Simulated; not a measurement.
Species: At I. Configuration: [Xe] 4f14 5d9.75 6s2 6p5 7s0.25 (fractional occupations, a model configuration). Method: scalar-relativistic Kohn-Sham, exchange-only B88, spin-polarised, spherical densities, finite nucleus; open shells are filled with parallel spins first (spin-orbit coupling, left out, can overturn this in heavy ions); Fermi nuclear charge, rms radius 5.5391 fm; computed with a radial shooting solver on a logarithmic mesh with Libxc functionals.

Local quantities along the radius. ELF = 1/(1 + alpha^2) is the electron localisation function; alpha = (tau - tau_W)/tau_unif compares the Pauli kinetic energy density with that of the uniform gas (summed over spins); r v_xc is r times the local exchange-correlation potential of spin up (hartree bohr). tau is taken from the large components.

r (bohr)     ELF      alpha   r v_xc
0.0007001  1.000    0.02008  -0.1322
0.0008282  1.000    0.02089  -0.1411
0.0009797  1.000    0.02192  -0.1516
0.001159   0.999    0.02323  -0.1640
0.001371   0.999    0.02488  -0.1784
0.001622   0.999    0.02700  -0.1950
0.001918   0.999    0.02973  -0.2140
0.002288   0.999    0.03348  -0.2364
0.002706   0.999    0.03825  -0.2602
0.003201   0.998    0.04468  -0.2862
0.003787   0.997    0.05354  -0.3143
0.00448    0.996    0.06605  -0.3439
0.005299   0.993    0.08422  -0.3744
0.006268   0.988     0.1114  -0.4049
0.007415   0.977     0.1536  -0.4344
0.008772   0.954     0.2208  -0.4615
0.01038    0.902     0.3301  -0.4850
0.01227    0.796     0.5070  -0.5042
0.01452    0.625     0.7752  -0.5195
0.01718    0.447      1.112  -0.5330
0.02032    0.346      1.375  -0.5500
0.02404    0.348      1.368  -0.5837
0.02843    0.448      1.109  -0.6481
0.0339     0.606     0.8072  -0.7364
0.04011    0.714     0.6321  -0.8141
0.04744    0.741     0.5914  -0.8695
0.05612    0.671     0.7003  -0.8966
0.06639    0.505     0.9900  -0.8999
0.07853    0.364      1.323  -0.9023
0.0929     0.382      1.272  -0.9571
0.1099     0.545     0.9130   -1.083
0.13       0.689     0.6723   -1.190
0.1538     0.694     0.6642   -1.221
0.1819     0.518     0.9637   -1.177
0.2152     0.308      1.498   -1.114
0.2546     0.358      1.339   -1.177
0.3011     0.596     0.8231   -1.364
0.3562     0.715     0.6312   -1.457
0.4214     0.669     0.7027   -1.421
0.5025     0.468      1.067   -1.288
0.5944     0.318      1.466   -1.173
0.7031     0.416      1.186   -1.181
0.8318     0.617     0.7882   -1.239
0.9839     0.653     0.7282   -1.215
1.164      0.538     0.9266   -1.125
1.377      0.391      1.247   -1.024
1.629      0.364      1.321  -0.9622
1.927      0.487      1.026  -0.9473
2.279      0.640     0.7503  -0.9249
2.696      0.691     0.6685  -0.8615
3.189      0.626     0.7731  -0.7623
3.773      0.442      1.123  -0.6467
4.463      0.200      1.999  -0.5388
5.279      0.065      3.793  -0.4572
6.245      0.042      4.774  -0.4050
7.447      0.116      2.756  -0.3725
8.809      0.495      1.009  -0.3437
10.42      0.914     0.3069  -0.3096
12.33      0.993    0.08420  -0.2733
14.58      1.000    0.02069  -0.2366
17.25      1.000   0.004397  -0.2000
20.41      1.000  0.0007727  -0.1648

On this mesh the ELF has minima near r = 0.020, 0.079, 0.22, 0.59, 1.6, 6.2 bohr, which separate the shells, and maxima near 0.047 (0.74), 0.15 (0.69), 0.36 (0.72), 0.98 (0.65), 2.7 (0.69).

Run time: the calculation behind this needed 0.42 s on one thread of Arm Neoverse N1. The host was shared, so the time is rough.
